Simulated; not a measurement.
Reactions of Cl3HSZr, SMILES `[SH][Zr]([Cl])([Cl])[Cl]`.

Calculated with an electronic-structure code (gas phase, PBE0-D4/def2-TZVP geometries, no zero-point term in ΔE). CCSD(T)/CBS is the MP2 limit (def2-TZVPP, def2-QZVPP) plus CCSD(T) − MP2 in def2-TZVPP, frozen cores. This one scheme is used for every species. Functionals use def2-TZVPP. B3LYP here is the variant with VWN-RPA as its local correlation; programs differ in this. Elements past krypton have def2 core potentials. For Br, Ga, Ge, I, Sn, Zr outer-core shells are correlated without core-valence functions, which leaves a few kJ/mol of doubt a bond. Scalar relativity is left out up to krypton. Each species was taken in one conformer, which may not be the lowest.

```
                                                                                                       reaction  B3LYP-D4 (kJ/mol)  B2PLYP (kJ/mol)  CCSD/CBS(def2) (kJ/mol)  MP2/CBS(def2) (kJ/mol)  CCSD(T)/CBS(def2) (kJ/mol)
          `[SH][Zr]([Cl])([Cl])[Cl]` + `[OH][Ga]([OH])[Br]` → `[Cl][Zr]([Cl])([Cl])[Br]` + `[OH][Ga]([OH])[SH]`                -30              -30                      -34                     -34                         -33
        `[SH][Zr]([Cl])([Cl])[Cl]` + `C[NH][SnH]([F])[Cl]` → `C[NH][Zr]([Cl])([Cl])[Cl]` + `[F][SnH]([SH])[Cl]`                -50              -47                      -48                     -44                         -45
`[SH][Zr]([Cl])([Cl])[Cl]` + `[Cl][Ge]([Cl])([Cl])[I]` → `[Cl][Zr]([Cl])([Cl])[I]` + `[SH][Ge]([Cl])([Cl])[Cl]`                -26              -31                      -30                     -33                         -30
                               `[SH][Zr]([Cl])([Cl])[Cl]` + `COB(F)S` → `[SH][Zr]([SH])([Cl])[Cl]` + `COB(F)Cl`                 43               43                       44                      39                          42
                                       `[SH][Zr]([Cl])([Cl])[Cl]` + `BC#C` → `C#[C][Zr]([Cl])([Cl])[Cl]` + `BS`                 26               22                       22                      24                          21
            `[SH][Zr]([Cl])([Cl])[Cl]` + `[F][Ga]([Cl])[Br]` → `[F][Zr]([SH])([Cl])[Cl]` + `[Cl][Ga]([Cl])[Br]`                -52              -48                      -50                     -43                         -48
                            `[SH][Zr]([Cl])([Cl])[Cl]` + `CC(O)(F)S` → `[OH][Zr]([Cl])([Cl])[Cl]` + `CC(F)(S)S`                -28              -27                      -33                     -34                         -30
                       `[SH][Zr]([Cl])([Cl])[Cl]` + `[SH][GaH][Cl]` → zirconium tetrachloride + `[SH][GaH][SH]`                -38              -37                      -39                     -38                         -38
```

Largest T1 diagnostic: 0.017, for `[SH][Zr]([SH])([Cl])[Cl]`.

Wall times of runs on species here (4 to 10 atoms): PBE0-D4/def2-TZVPP single point (25 runs), 0.55 to 11 s each on 2 to 4 threads, plus one NVIDIA H100 GPU for one of the runs; CCSD(T)/def2-QZVPP single point (5 runs), 6 to 28 s each on 2 threads, plus one NVIDIA H100 GPU for 4 of the runs; PBE0-D4/def2-TZVP relaxation (25 runs), 4.1 s to 2.6 min each on 2 to 4 threads, plus one NVIDIA H100 GPU for 2 of the runs; PBE0-D4/def2-TZVP vibrational analysis (20 runs), 8 s to 3.5 min each on 2 to 4 threads, plus one NVIDIA H100 GPU for one of the runs. They ran on various AMD EPYC, Arm Neoverse and Intel Xeon processors (where recorded). Some hosts and some GPUs were shared, and the program was a development build.
